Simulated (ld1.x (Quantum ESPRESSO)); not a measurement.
PBE ultrasoft dataset for selenium, scalar-relativistic all-electron reference.

selenium (Se), ultrasoft, made with ld1.x (Quantum ESPRESSO) 7.5 (PBE, scalar-relativistic). Core [Ar] 3d10, reference 4s2 4p2 (charge +2). Waves: 4s (bound): rcut 1.45, rcutus 1.65 bohr; 4s channel at 1.9 Ry: rcut 1.45, rcutus 1.65 bohr; 4p (bound): rcut 1.15, rcutus 1.60 bohr; 4p channel at 3.1 Ry: rcut 1.15, rcutus 1.60 bohr; 4d channel at -0.1 Ry: rcut 1.00, rcutus 1.35 bohr. Local part: all-electron potential smoothed inside 1.05 bohr (lloc = -2). Core correction: none. Augmentation charge: PSQ, radius 0.80 bohr.

All-electron outer shells of the reference configuration (PBE, scalar-relativistic, ld1.x):

```
shell  level (eV)  outermost node (bohr)  outermost maximum (bohr)
   4s      -37.63                   0.70                      1.47
   4p      -25.46                   0.73                      1.69
```

Does the generator finish with these settings?

No. ld1.x (Quantum ESPRESSO) 7.5 stopped with "chargeps: negative rho": the spherical valence density built from the smooth waves and the augmentation charge turned negative at some radius.

Time and hardware: the calculation behind this lasted 0.09 s of wall time on one thread (processor not recorded).
